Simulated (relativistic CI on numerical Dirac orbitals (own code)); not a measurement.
## U2+: 6s photoemission

Computed with this model: Dirac-Coulomb-Breit CI, KLI orbitals optimised for each configuration, model QED, valence Slater integrals scaled by 0.8, multiplet model of photoemission in the sudden approximation; configurations [Rn] 5f4 → [Xe] 4f14 5d10 5f4 6s 6p6; 80 K; Lorentzian 1.4 eV and Gaussian 0.6 eV FWHM. Energies are those of the free ion, without screening or charge transfer. The energies are binding energies and can lie tens of eV above those of solids. Without intra-shell correlation the exchange splitting of an s hole comes out too large, often by half or more. S is read from ⟨S²⟩ = S(S + 1).

free ion: ground-state S = 1.90, centroid 65.37 eV. Peaks (eV, height): 64.2 (100), 67.4 (59).

Strongest unbroadened transitions for free ion:

| Energy (eV) | Relative strength |
| --- | --- |
| 64.14 | 100.0 |
| 64.36 | 41.6 |
| 65.84 | 0.7 |
| 66.01 | 0.1 |
| 66.20 | 1.6 |
| 66.49 | 0.7 |
| 66.69 | 10.7 |
| 67.18 | 0.3 |
| 67.40 | 58.9 |
| 67.46 | 9.0 |
| 67.56 | 0.8 |
| 67.75 | 0.6 |
| 68.21 | 0.5 |
| 68.45 | 1.2 |
| 68.70 | 0.1 |
| 69.08 | 0.1 |
| 69.09 | 0.1 |
| 69.39 | 0.1 |
